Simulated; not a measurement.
Reactions of ClH6HfN3, SMILES `[NH2][Hf]([NH2])([NH2])[Cl]`.

Computed with an electronic-structure code on PBE0-D4/def2-TZVP structures; ΔE is electronic, products minus reactants. CBS: MP2 limit from def2 TZ/QZ plus the TZ coupled-cluster correction, frozen cores. This one scheme is used for every species. Elements past krypton have def2 core potentials. For Ge, Hf, Sc, Zr outer-core shells are correlated without core-valence functions, which leaves a few kJ/mol of doubt a bond. Scalar relativity is left out up to krypton. Each species was taken in one conformer, which may not be the lowest.

```csv
reaction,MP2/CBS(def2) (kcal/mol),CCSD(T)/CBS(def2) (kcal/mol)
`[NH2][Hf]([NH2])([NH2])[Cl]` + NH₃ → `[NH2][Hf]([NH2])([NH2])[NH2]` + HCl,29.3,28.5
`[NH2][Hf]([NH2])([NH2])[Cl]` + `[NH2][Zr]([OH])([Cl])[Cl]` → `[NH2][Hf]([NH2])([OH])[Cl]` + `[NH2][Zr]([NH2])([Cl])[Cl]`,0.9,0.9
`[NH2][Hf]([NH2])([NH2])[Cl]` + `F[C]1=[CH][GeH2]1` → `[NH2][Hf]([NH2])([NH2])[F]` + `Cl[C]1=[CH][GeH2]1`,-11.3,-9.6
`[NH2][Hf]([NH2])([NH2])[Cl]` + H₂O → `[NH2][Hf]([NH2])([NH2])[OH]` + HCl,12.6,11.9
`[NH2][Hf]([NH2])([NH2])[Cl]` + `[NH2][GeH]1[NH]C[O]1` → `[NH2][Hf]([NH2])([NH2])[NH2]` + `[Cl][GeH]1[NH]C[O]1`,16.3,15.9
`[NH2][Hf]([NH2])([NH2])[Cl]` + `[OH][Sc]([Cl])[Cl]` → `[NH2][Hf]([NH2])([Cl])[Cl]` + `[NH2][Sc]([OH])[Cl]`,1.7,2.2
`[NH2][Hf]([NH2])([NH2])[Cl]` + H–F → `[NH2][Hf]([NH2])([F])[Cl]` + NH₃,-25.3,-26.0
`[NH2][Hf]([NH2])([NH2])[Cl]` + CH₄ → `[CH3][Hf]([NH2])([NH2])[NH2]` + HCl,55.7,54.3
`[NH2][Hf]([NH2])([NH2])[Cl]` + HCl → `[NH2][Hf]([NH2])([Cl])[Cl]` + NH₃,-25.1,-24.2
`[NH2][Hf]([NH2])([NH2])[Cl]` + `N=C(Cl)CO` → `[NH2][Hf]([NH2])([Cl])[Cl]` + `N=C(N)CO`,-28.5,-28.2
```

Largest T1 diagnostic: 0.016, for `[NH2][Zr]([OH])([Cl])[Cl]`.

Wall-clock times of runs on species here (2 to 14 atoms): PBE0-D4/def2-TZVP relaxation (23 runs), 0.65 s to 7.8 min each on 2 to 4 threads, plus one NVIDIA H100 GPU for 2 of the runs; PBE0-D4/def2-TZVP vibrational analysis (22 runs), 0.8 s to 6.9 min each on 2 to 4 threads, plus one NVIDIA H100 GPU for 2 of the runs. They ran on various AMD EPYC, Arm Neoverse and Intel Xeon processors (where recorded). Some hosts and some GPUs were shared with other jobs. The program was a development build.
